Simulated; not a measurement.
Reactions of FGe$_{2}$H$_{5}$O, SMILES `[F][GeH2][O][GeH3]`.

Gas-phase electronic energies from the program, PBE0-D4/def2-TZVP geometries. CCSD(T)/CBS is the MP2 limit (def2-TZVPP, def2-QZVPP) plus CCSD(T) − MP2 in def2-TZVPP, frozen cores. This one scheme is used for every species. Functionals use def2-TZVPP. For Ge, Se outer-core shells are correlated without core-valence functions, which leaves a few kJ/mol of doubt a bond. Scalar relativity is left out up to krypton. One conformer a species, not always the lowest.

```csv
reaction,HF/CBS(def2) (kcal/mol),PBE-D4 (kcal/mol)
`[F][GeH2][O][GeH3]` + `N[SiH](O)O` → `O[SiH](O)[NH][GeH3]` + `[OH][GeH2][F]`,7.8,4.8
`[F][GeH2][O][GeH3]` + H₂S → `[F][GeH2][SH]` + `[OH][GeH3]`,3.7,-2.2
`[F][GeH2][O][GeH3]` + CH₃NH₂ → `C[NH][GeH2][F]` + `[OH][GeH3]`,10.5,6.2
`[F][GeH2][O][GeH3]` + H–F → `[F][GeH3]` + `[OH][GeH2][F]`,-7.3,-6.2
`[F][GeH2][O][GeH3]` + `CCO` → `CC[O][GeH3]` + `[OH][GeH2][F]`,3.7,1.5
`[F][GeH2][O][GeH3]` + `[NH2][GeH2][F]` → `[F][GeH2][NH][GeH3]` + `[OH][GeH2][F]`,8.5,5.6
`[F][GeH2][O][GeH3]` + `C=C[SiH3]` → `C=[C]([SiH3])[GeH3]` + `[OH][GeH2][F]`,15.8,7.6
`[F][GeH2][O][GeH3]` + `N[SiH](F)F` → `F[SiH](F)[NH][GeH3]` + `[OH][GeH2][F]`,7.9,4.7
`[F][GeH2][O][GeH3]` + `O[SiH3]` → `[F][GeH2][O][SiH3]` + `[OH][GeH3]`,-0.8,-0.1
`[F][GeH2][O][GeH3]` + `C[SeH]` → `C[Se][GeH2][F]` + `[OH][GeH3]`,2.0,-5.3
```

Give the CCSD(T)/CBS values in the same order. (Best estimate.)

The program gave: 5.4, 1.2, 7.2, -3.5, 2.3, 5.7, 9.1, 5.4, 0.1, -2.3 kcal/mol.

Largest T1 diagnostic: 0.012, for `[F][GeH2][O][GeH3]`.

Wall times of runs on species here (2 to 12 atoms): PBE-D4/def2-TZVPP single point (23 runs), 0.2 to 3.4 s each on 2 to 4 threads, plus one NVIDIA H100 GPU for one of the runs; PBE0-D4/def2-TZVP vibrational analysis (19 runs), 1.2 s to 2.9 min each on 2 to 4 threads, plus one NVIDIA H100 GPU for one of the runs. They ran on various AMD EPYC, Arm Neoverse and Intel Xeon processors (where recorded). Some hosts and some GPUs were shared, so the times are rough. The program was a development build.
